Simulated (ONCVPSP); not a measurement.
**PBE ONCV dataset for copper, scalar-relativistic all-electron reference.**

ONCVPSP 4.0.1 input, shortened (lines: element, Z, core and valence counts, functional; n l f; lmax; l rc ep ncon nbas qcut; lloc lpopt rc5 dvloc0; l nproj debl; icmod fcfact rcfact), PBE, scalar-relativistic:

```
  Cu 29.00    3    4        4      upf
    1    0    2.00
    2    0    2.00
    2    1    6.00
    3    0    2.00
    3    1    6.00
    3    2   10.00
    4    0    1.00
    2
    0    1.30    0.00    4    7    9.10
    1    0.75    0.00    4    7   11.00
    2    1.20    0.00    4    9   15.80
    4    5    0.60    0.00
    0    2    0.40
    1    2    2.10
    2    2    1.50
    1    0.70    0.00
```

In the p channel the program set the typed energies aside and used -2.651, 0.250 Ha.

(1) Estimate the cutoffs (Ha) at which the residual kinetic energy of the hardest occupied pseudo-wave falls to 1 and 0.1 mHa per electron.

(2) Does the potential have ghost states?

## Answers

(1) 85 Ha and 240 Ha.

(2) No bound ghost flagged; no localised positive-energy state flagged.

Its largest configuration-test error is +2.5 meV (3s2 3p6 3d10 4s0). 1 of 4 tests not solved or not reliable.

The ONCVPSP run behind this took 4.5 s of wall time on one thread (processor not recorded).
